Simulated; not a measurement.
Reaction (substitution at a C–Si bond): `N#C[Si](F)(Cl)Cl` + `C=N` → `C=NC#N` + `F[SiH](Cl)Cl`

Gas-phase electronic energies from the program, PBE0-D4/def2-TZVP geometries. CCSD(T)/CBS adds triple-zeta CCSD(T) − MP2 to the extrapolated MP2 energy (def2 sets, frozen cores). This one scheme is used for every species. DFT in def2-TZVPP.

`N#C[Si](F)(Cl)Cl`:

```xyz
6

N     1.633   -0.274   -1.840
C     0.901   -0.138   -0.963
Si   -0.284    0.071    0.415
F     0.541    0.480    1.689
Cl   -1.215   -1.675    0.748
Cl   -1.576    1.535   -0.049
```

`C=N`:

Cartesian coordinates in Å:
```
C -0.177 0.312 0.154
N -0.036 -0.571 -0.735
H 0.446 0.404 1.051
H -0.973 1.050 0.041
H 0.740 -1.195 -0.510
```

`C=NC#N`:

```xyz
6

C     0.042    0.601   -0.732
N    -0.591    0.266    0.315
C    -0.169   -0.763    1.052
N     0.112   -1.635    1.756
H     0.939    0.088   -1.086
H    -0.334    1.445   -1.305
```

`F[SiH](Cl)Cl`:

Cartesian coordinates in Å:
```
F -1.604 0.031 -0.225
Si -0.057 -0.028 0.096
Cl 0.734 1.804 -0.242
Cl 0.798 -1.394 -1.128
H 0.128 -0.413 1.500
```

```tsv
level	ΔE (kcal/mol)	difference from CCSD(T)/CBS
LDA (SPW92)	7.4	-8.8
BLYP-D4	11.8	-4.4
CAM-B3LYP-D4	13.1	-3.1
ωB97M-V	15.2	-1.0
revPBE	10.1	-6.1
r2SCAN	11.5	-4.7
r2SCANh	11.8	-4.4
HF/def2-SVP	11.6	-4.6
MP2/def2-SVP	14.3	-1.9
CCSD/def2-SVP	14.1	-2.1
CCSD(T)/def2-SVP	13.7	-2.5
CCSD/def2-TZVPP	16.3	0.1
HF/def2-QZVPP	13.7	-2.5
MP2/def2-QZVPP	16.6	0.4
SCS-MP2/def2-QZVPP	16.7	0.5
HF/CBS(def2)	13.7	-2.5
CCSD(T)/CBS	16.2	0
```

Largest T1 diagnostic among the species: 0.016.

Leaving LDA and LC-ωPBE aside and taking each functional with its dispersion term where it has one, the values, not all of them listed here, spread over 4.9 kcal/mol, from PBE-D4 to ωB97M-V. LDA lies −2.2 kcal/mol from PBE without D4. From PBE to PBE0 (25 % exact exchange), in def2-TZVPP and without D4, ΔE moves by +1.3 kcal/mol.

CCSD(T)/CBS has its own doubt, a few kJ/mol and more with outer-core shells, so smaller differences from it don't rank the levels.

Wall times of runs on species here (5 to 6 atoms): BLYP-D4/def2-TZVPP single point (4 runs), 0.9 to 1.6 s each; PBE-D4/def2-TZVPP single point (4 runs), 1.2 to 1.8 s each; CAM-B3LYP-D4/def2-TZVPP single point (4 runs), 1.2 to 2.5 s each; wB97M-V/def2-TZVPP single point (4 runs), 3.5 to 7 s each; PBE0-D4/def2-TZVP relaxation (4 runs), 8.5 to 16 s each; PBE0-D4/def2-TZVP vibrational analysis (4 runs), 11 to 75 s each. They ran on 2 to 4 threads of Arm Neoverse V2 (where recorded). Some hosts were shared with other jobs. The program was a development build.
